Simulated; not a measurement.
Values are calculated unless marked as measured or tabulated.
Species: Fm. Configuration: [Hg] 5f12 6p5 7s2 7p1 (not the ground configuration).

Level of theory: Dirac Kohn-Sham, LDA (Slater exchange, Perdew-Wang correlation), spin-unpolarised, spherical densities, point nucleus; open shells fill j = l - 1/2 first (a radial shooting solver on a logarithmic mesh with Libxc functionals).

Energy parts (eV):
part                       energy
total                  -949823.93
kinetic                1231486.92
electron-nucleus      -2516043.97
Hartree                 349541.56
exchange-correlation    -14808.43

Orbitals (lengths in bohr, moments of r in powers of bohr):
orbital  occ.  eigenvalue (eV)      <r>   <1/r>      <r^2>  small-component weight
1s1/2       2        -142469.2  0.01197   144.9  0.0002042                1.56e-01
2s1/2       2        -27492.09  0.04939   37.33   0.002967                3.74e-02
2p1/2       2        -26568.81  0.03950   37.14   0.002004                3.75e-02
2p3/2       4        -20718.50  0.05090   25.11   0.003161                3.05e-02
3s1/2       2        -7119.582   0.1293   13.40    0.01930                1.30e-02
3p1/2       2        -6702.111   0.1208   13.27    0.01719                1.29e-02
3p3/2       4        -5324.673   0.1412   10.07    0.02322                1.08e-02
3d3/2       4        -4690.058   0.1211   9.976    0.01723                1.07e-02
3d5/2       6        -4425.749   0.1270   9.395    0.01881                1.03e-02
4s1/2       2        -1899.727   0.2789   5.742    0.08804                4.86e-03
4p1/2       2        -1707.735   0.2760   5.619    0.08693                4.76e-03
4p3/2       4        -1333.550   0.3150   4.520     0.1128                3.95e-03
4d3/2       4        -1036.595   0.3086   4.350     0.1097                3.73e-03
4d5/2       6        -970.2993   0.3197   4.144     0.1175                3.55e-03
4f5/2       6        -578.5455   0.3023   3.908     0.1062                3.21e-03
4f7/2       8        -560.1288   0.3076   3.831     0.1098                3.13e-03
5s1/2       2        -439.7628   0.5664   2.609     0.3591                1.70e-03
5p1/2       2        -360.7061   0.5837   2.492     0.3830                1.59e-03
5p3/2       4        -263.2284   0.6660   2.068     0.4983                1.28e-03
5d3/2       4        -149.2593   0.7283   1.849     0.6029                1.06e-03
5d5/2       6        -134.9039   0.7566   1.765     0.6506                9.93e-04
6s1/2       2         -64.9131    1.249   1.082      1.744                4.09e-04
6p1/2       2         -41.3995    1.390  0.9593      2.175                3.27e-04
6p3/2       3         -26.2626    1.665  0.7755      3.133                2.26e-04
5f5/2       6         -10.8900    1.084   1.239      1.447                5.27e-04
5f7/2       6          -8.8981    1.125   1.198      1.571                4.98e-04
7s1/2       2          -6.0153    3.482  0.3617      13.72                4.88e-05
7p1/2       1          -2.4708    4.587  0.2726      24.14                2.65e-05
7p3/2       0          -1.5013    5.628  0.2206      36.36                1.75e-05

The highest occupied level is 7p1/2 at -2.471 eV. Summed over all electrons, <r^2> = 100.6 bohr^2, which gives a Langevin (diamagnetic) susceptibility term of -79.6 x 10^-6 cm^3/mol.

The run behind this took 0.25 s of wall time on one thread of Intel Xeon Platinum 8375C. The host was shared with other jobs.
